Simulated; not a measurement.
Kinetic energies: the exact non-interacting value of the Kohn-Sham orbitals and orbital-free approximations, as 100 (|E| - |E exact|)/|E exact|, negative where the magnitude is too small. Species: Ne [Ne]; As [Ar] 3d10 4s2 4p3; Po+ [Hg] 6p3; Si3+ [Ne] 3s1. Calculated with a radial shooting solver on a logarithmic mesh with Libxc functionals: non-relativistic Kohn-Sham, exchange-only B88, spin-polarised, spherical densities, point nucleus. Every spin shell is full or empty, so the densities are truly spherical. Functionals are evaluated on that one density, not self-consistently.

| functional | Ne | As | Po+ | Si3+ |
|---|---|---|---|---|
| exact (hartree) | 128.590 | 2234.37 | 20676.3 | 286.816 |
| Thomas-Fermi | -8.58 | -6.09 | -4.53 | -7.55 |
| von Weizsacker | -29.77 | -52.25 | -65.18 | -36.16 |
| TF + vW | +61.65 | +41.66 | +30.29 | +56.29 |
| TF + vW/9 | -0.78 | -0.78 | -0.66 | -0.46 |
| TF + vW/5 | +5.46 | +3.46 | +2.43 | +5.22 |
| LC94 | -0.20 | -0.02 | +0.03 | +0.19 |
| APBEK | -0.06 | +0.06 | +0.06 | +0.32 |
| Perdew 92 | -0.77 | -0.77 | -0.66 | -0.44 |
| Thakkar | -0.24 | -0.51 | -0.78 | +0.03 |
| Pearson | -2.56 | -1.16 | -0.81 | -1.71 |
| LKT | +36.50 | +22.51 | +15.63 | +32.72 |
| PG1 | +29.98 | +17.80 | +12.18 | +26.68 |
| DePristo-Kress | -0.44 | -0.12 | -0.19 | +0.11 |
| Ernzerhof | +0.11 | -0.42 | -0.46 | +0.30 |

Time and hardware: 4 timed runs behind this took 0.07 to 0.21 s of wall time each, on one thread (processor not recorded).
